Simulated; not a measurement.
A set of 12 reactions (group exchange), with CCSD(T)/CBS values in kJ/mol:

| reaction | ΔE |
| --- | --- |
| `[NH2][Y]([NH2])[NH2]` + `C/C(S)=C/O` → `[NH2][Y]([NH2])[OH]` + `C/C(S)=C/N` | -102.9 |
| `C[CH](C)[SnH3]` + `C/C=C\F` → `CC(C)=CF` + `C[CH2][SnH3]` | -12.6 |
| `C[B]([GeH3])[SeH]` + `B1C[SiH2]1` → `[SeH][SiH]1BC1` + `C[BH][GeH3]` | 27.0 |
| `C[Si](O)(O)F` + `[CH3][AlH][OH]` → `C[Si](O)(F)[AlH][OH]` + CH₃OH | 243.5 |
| `[GeH3][SiH2][GeH3]` + `FC(S)S` → `S[CH](S)[GeH3]` + `F[SiH2][GeH3]` | -171.4 |
| `C[Te]C(C)=S` + `O[SiH2]F` → `C[Te][SiH](O)F` + `CC=S` | -46.5 |
| `C[SiH2][AlH][OH]` + `C1=NCO1` → `C[SiH2]C1N=CO1` + `[OH][AlH2]` | 4.5 |
| `[F][GaH][SiH3]` + `[F][GeH2][AlH2]` → `[F][GeH]([AlH2])[SiH3]` + `[F][GaH2]` | 1.2 |
| `C[CH2][AlH][CH2]N` + SiH₄ → `C[CH2][AlH][SiH3]` + CH₃NH₂ | -22.8 |
| `B[Si](O)(O)F` + `CC(C)=O` → `BCC(C)=O` + `O[SiH](O)F` | -36.6 |
| `C[SiH2][AlH][OH]` + `NC(=O)S` → `O=[C](S)[AlH][OH]` + `C[SiH2]N` | -37.5 |
| `N[SiH](F)[SeH]` + `[F][AlH][F]` → `[F][Al]([F])[SeH]` + `N[SiH2]F` | -51.9 |

Isolated molecules relaxed with PBE0-D4/def2-TZVP; ΔE leaves out vibrations. CBS: MP2 limit from def2 TZ/QZ plus the TZ coupled-cluster correction, frozen cores. This one scheme is used for every species. Double bonds are as drawn, so ΔE can hold a change between cis and trans. DFT in def2-TZVPP. Elements past krypton have def2 core potentials. For Ga, Ge, Se, Sn, Te, Y outer-core shells are correlated without core-valence functions, which leaves a few kJ/mol of doubt a bond. Scalar relativity is left out up to krypton. Each species was taken in one conformer, which may not be the lowest.

**Question.** Give the mean, mean absolute and largest difference (level minus CCSD(T)/CBS, kJ/mol) for: PBE-D4, r2SCAN-D4, PBE0-D4, ωB97X-V, ωB97M-V, PBE, PBE0, HF/def2-TZVPP, SCS-MP2/def2-TZVPP, CCSD/def2-TZVPP, HF/def2-QZVPP, HF/CBS(def2), MP2/CBS(def2), CCSD/CBS(def2). (An estimate is asked.)

**Answer.** The program gave:
```csv
level,mean,mean absolute,largest
PBE-D4,3.8,10.7,35.3
r2SCAN-D4,2.7,4.8,21.4
PBE0-D4,2.6,9.0,26.7
ωB97X-V,0.8,5.7,16.4
ωB97M-V,0.0,5.0,-11.7
PBE,3.8,11.4,37.4
PBE0,2.6,9.8,28.1
HF/def2-TZVPP,-2.8,6.7,-30.0
SCS-MP2/def2-TZVPP,-0.9,3.2,-7.9
CCSD/def2-TZVPP,0.5,2.5,-7.3
HF/def2-QZVPP,-3.3,6.6,-29.5
HF/CBS(def2),-3.4,6.6,-29.5
MP2/CBS(def2),-1.5,6.7,-17.1
CCSD/CBS(def2),-0.7,1.7,-8.1
```

The largest T1 diagnostic in the set is 0.017, for `O=[C](S)[AlH][OH]` (customary mark 0.02).

CCSD(T)/CBS is a level of theory with its own doubt, and the functionals carry their triple-zeta basis error, so these figures describe this set and don't rank the functionals.

Wall-clock times of runs on species here (4 to 15 atoms): PBE-D4/def2-TZVPP single point (47 runs), 0.6 to 5.5 s each on 2 to 4 threads, plus one NVIDIA H100 GPU for one of the runs; wB97X-V/def2-TZVPP single point (47 runs), 1.9 to 17 s each on 2 to 4 threads, plus one NVIDIA H100 GPU for one of the runs; MP2/def2-QZVPP single point (40 runs), 4.6 to 58 s each on 2 to 4 threads, plus one NVIDIA H100 GPU for one of the runs; PBE0-D4/def2-TZVP vibrational analysis (38 runs), 9 s to 9.8 min each on 2 to 4 threads, plus one NVIDIA H100 GPU for one of the runs. They ran on various AMD EPYC, Arm Neoverse and Intel Xeon processors (where recorded). Some hosts and some GPUs were shared with other jobs. The program was a development build.
